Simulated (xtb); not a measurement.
I4Sn, singlet, at a GFN2-xTB geometry (such geometries of metal compounds can be far from the true shape); GFN2-xTB with ALPB(water) (xtb 6.7.1).

Starting point, a job that works:

xtb was given this input:
```
$ xtb mol.xyz --gfn 2 --chrg 0 --uhf 0 --alpb water --json

# file mol.xyz
5

I     -1.65170208    -0.64443435    -2.09048008
Sn     0.00000000    -0.00000000    -0.00000000
I      0.58452688     2.67655551    -0.08888920
I      2.31947770    -1.44851091    -0.18804700
I     -1.25230250    -0.58361025     2.36741629
```

It converges to -17.58116 Eh.

Edit:
```diff
-I     -1.65170208    -0.64443435    -2.09048008
+I    -3.12126457   -1.21780443   -3.95043482
-I      0.58452688     2.67655551    -0.08888920
-I      2.31947770    -1.44851091    -0.18804700
-I     -1.25230250    -0.58361025     2.36741629
+I     1.10459572    5.05795687   -0.16797624
+I     4.38317761   -2.73728891   -0.35535733
+I    -2.36650875   -1.10286354    4.47376841
```

What does the program do after this edit?

Coordinates in bohr were typed where the program reads ångström. The run ends without an error, but with the wrong result: -17.30115 Eh against -17.58116 Eh for the correct input (175.7 kcal/mol). Signs: gap 0.00 eV in place of 1.26 eV; gradient norm 0.022 Eh/bohr in place of 0.000 Eh/bohr.

Edit:
```diff
-$ xtb mol.xyz --gfn 2 --chrg 0 --uhf 0 --alpb water --json
+$ xtb mol.xyz --gfn 2 --chrg 1 --uhf 0 --alpb water --json
```

Predict the outcome of the edited job.

The charge was typed as 1. The run ends without an error, but with the wrong result: -17.09722 Eh against -17.58116 Eh for the correct input (303.7 kcal/mol). Signs: gap 1.29 eV in place of 1.26 eV; gradient norm 0.011 Eh/bohr in place of 0.000 Eh/bohr.

Edit:
```diff
-$ xtb mol.xyz --gfn 2 --chrg 0 --uhf 0 --alpb water --json
+$ xtb mol.xyz --gfn 2 --chrg 0 --uhf 0 --alpb water --iterations 3 --json
```

What happens when this is run?

--iterations 3 is too few SCF cycles. The run doesn't converge: `-1- scf: Self consistent charge iterator did not converge`.

Edit:
```diff
-$ xtb mol.xyz --gfn 2 --chrg 0 --uhf 0 --alpb water --json
+$ xtb mol.xyz --gfn 3 --chrg 0 --uhf 0 --alpb water --json
```

Predict the outcome of the edited job.

--gfn 3 names no method. The program accepts it and gives the same energy as the correct input, -17.58116 Eh, so here the slip does no harm.
